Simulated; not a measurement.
Consider the ligand exchange at the Si–S bond: `OC(S)S[SiH3]` + `[CH3][AlH][TeH]` → `[CH3][AlH][Te][SiH3]` + `OC(S)S`.

Program: an electronic-structure code. Geometries: PBE0-D4/def2-TZVP. ΔE: electronic, gas phase. CBS: MP2 limit from def2 TZ/QZ plus the TZ coupled-cluster correction, frozen cores. DFT in def2-TZVPP. B3LYP here is the variant with VWN-RPA as its local correlation; programs differ in this. def2 core potentials past Kr. For Te outer-core shells are correlated without core-valence functions, which leaves a few kJ/mol of doubt a bond. Each species was taken in one conformer, which may not be the lowest.

```json
{"level": "PBE-D4", "ΔE (kJ/mol)": "-5.5", "difference from CCSD(T)/CBS": "0.2"}
{"level": "PBE0-D4", "ΔE (kJ/mol)": "-6.7", "difference from CCSD(T)/CBS": "-1.0"}
{"level": "B3LYP-D4", "ΔE (kJ/mol)": "-2.6", "difference from CCSD(T)/CBS": "3.1"}
{"level": "ωB97X-V", "ΔE (kJ/mol)": "-2.8", "difference from CCSD(T)/CBS": "2.9"}
{"level": "PBE0", "ΔE (kJ/mol)": "-5.7", "difference from CCSD(T)/CBS": "0.0"}
{"level": "B3LYP", "ΔE (kJ/mol)": "-0.8", "difference from CCSD(T)/CBS": "4.9"}
{"level": "SCS-MP2/def2-TZVPP", "ΔE (kJ/mol)": "-4.0", "difference from CCSD(T)/CBS": "1.7"}
{"level": "CCSD/def2-TZVPP", "ΔE (kJ/mol)": "-2.5", "difference from CCSD(T)/CBS": "3.2"}
{"level": "MP2/CBS(def2)", "ΔE (kJ/mol)": "-9.3", "difference from CCSD(T)/CBS": "-3.6"}
{"level": "CCSD/CBS(def2)", "ΔE (kJ/mol)": "-5.4", "difference from CCSD(T)/CBS": "0.3"}
{"level": "CCSD(T)/CBS", "ΔE (kJ/mol)": "-5.7", "difference from CCSD(T)/CBS": "0"}
```

Largest T1 diagnostic among the species: 0.012.

CCSD(T)/CBS has its own doubt, a few kJ/mol and more with outer-core shells, so smaller differences from it don't rank the levels.

Wall-clock times of runs on species here (8 to 11 atoms): PBE-D4/def2-TZVPP single point (4 runs), 2.6 to 3.3 s each; B3LYP-D4/def2-TZVPP single point (4 runs), 4.3 to 8 s each; PBE0-D4/def2-TZVP relaxation (4 runs), 30 to 46 s each; CCSD(T)/def2-TZVPP single point (4 runs), 64 s to 4.3 min each. They ran on 2 to 4 threads of Arm Neoverse V1 or Arm Neoverse V2. The hosts were shared, so the times are rough. The program was a development build.
